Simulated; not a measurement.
All-electron atom: Md21+ in [Hg] (the NIST ground configuration). All-electron calculation, scalar-relativistic Kohn-Sham, PBEsol, spin-polarised, spherical densities, finite nucleus; Fermi nuclear charge, rms radius 5.89 fm (estimated from 0.836 A^(1/3) + 0.57 fm). Program: a radial shooting solver on a logarithmic mesh with Libxc functionals.

Unscreened Slater integrals over Kohn-Sham orbitals (eV). They are taken over the spin-up orbitals.

\begin{tabular}{lr}
integral & value \\ \hline
F0(6s,6s) & 24.577 \\
F0(6s,5d) & 28.112 \\
G2(6s,5d) & 4.9052 \\
F0(6s,5p) & 28.775 \\
G1(6s,5p) & 3.1165 \\
F0(6s,5s) & 29.433 \\
G0(6s,5s) & 1.9318 \\
F0(5d,5d) & 36.196 \\
F2(5d,5d) & 19.251 \\
F4(5d,5d) & 13.282 \\
F0(5d,5p) & 37.922 \\
F2(5d,5p) & 20.048 \\
G1(5d,5p) & 25.213 \\
G3(5d,5p) & 16.045 \\
F0(5d,5s) & 39.578 \\
G2(5d,5s) & 17.835 \\
F0(5p,5p) & 40.028 \\
F2(5p,5p) & 21.574 \\
F0(5p,5s) & 42.102 \\
G1(5p,5s) & 27.489 \\
F0(5s,5s) & 44.725 \\
\end{tabular}

Timing: the calculation behind this took 0.29 s (wall time) on one thread (processor not recorded).
